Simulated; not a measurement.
Program: an electronic-structure code. Geometries: PBE0-D4/def2-TZVP. ΔE: electronic, gas phase. CCSD(T)/CBS is the MP2 limit (def2-TZVPP, def2-QZVPP) plus CCSD(T) − MP2 in def2-TZVPP, frozen cores. This one scheme is used for every species. DFT in def2-TZVPP. For Ge outer-core shells are correlated without core-valence functions, which leaves a few kJ/mol of doubt a bond. Scalar relativity is left out up to krypton. One conformer a species, not always the lowest.

Consider the germylene formation by 1,1-elimination: `C=[N][GeH]([F])[Cl]` → `[F][Ge][Cl]` + `C=N`.

`C=[N][GeH]([F])[Cl]`:

Z-matrix (Å, degrees):
```
Ge
N 1 1.834
Cl 1 2.146 2 112.2
F 1 1.724 2 106.0 3 115.2
H 1 1.525 2 113.5 3 -126.2
C 2 1.260 1 121.2 3 1.2
H 6 1.095 2 119.0 1 -179.8
H 6 1.099 2 124.9 1 0.1
```

`[F][Ge][Cl]`:

Z-matrix (Å, degrees):
```
Ge
F 1 1.748
Cl 1 2.180 2 98.3
```

`C=N`:

Cartesian coordinates in Å:
```
C 0.129 0.290 -0.227
N 0.271 -0.807 0.377
H -0.785 0.895 -0.221
H 0.967 0.686 -0.805
H -0.582 -1.063 0.876
```

CCSD(T)/CBS gives +13.3 kcal/mol.

Another level gave +19.9 kcal/mol. Which?
A. PBE0/def2-TZVPP
B. r2SCAN0-D4/def2-TZVPP
C. BHLYP-D4/def2-TZVPP
D. MP2/def2-TZVPP

D. MP2/def2-TZVPP 19.9, BHLYP-D4 13.7, r2SCAN0-D4 17.3, PBE0 12.1 kcal/mol.

Largest T1 diagnostic among the species: 0.014.

The D4 term adds +3.5 kcal/mol with B3LYP and +1.9 kcal/mol with PBE0; it sums over pairs of atoms, weighted by their polarisabilities, and B3LYP, whose exchange is more repulsive, gets the larger term. At CCSD(T), def2-SVP lies +2.3 kcal/mol from the extrapolated value and def2-TZVPP +3.5 kcal/mol.

B3LYP here is the variant with VWN-RPA as its local correlation; programs differ in this.

CCSD(T)/CBS has its own doubt, a few kJ/mol and more with outer-core shells, so smaller differences from it don't rank the levels.

Wall times of runs on species here (3 to 8 atoms): CCSD(T)/def2-SVP single point (3 runs), 0.6 to 3.9 s each; BHLYP-D4/def2-TZVPP single point (3 runs), 1.1 to 2.3 s each; r2SCAN0-D4/def2-TZVPP single point (3 runs), 2 to 3 s each; MP2/def2-QZVPP single point (2 runs), 8.5 to 12 s each; PBE0-D4/def2-TZVP relaxation (3 runs), 8.5 to 28 s each; PBE0-D4/def2-TZVP vibrational analysis (3 runs), 11 to 76 s each. They ran on 2 to 4 threads of Intel Xeon 6975P-C (where recorded). Some hosts were shared with other jobs. The program was a development build.
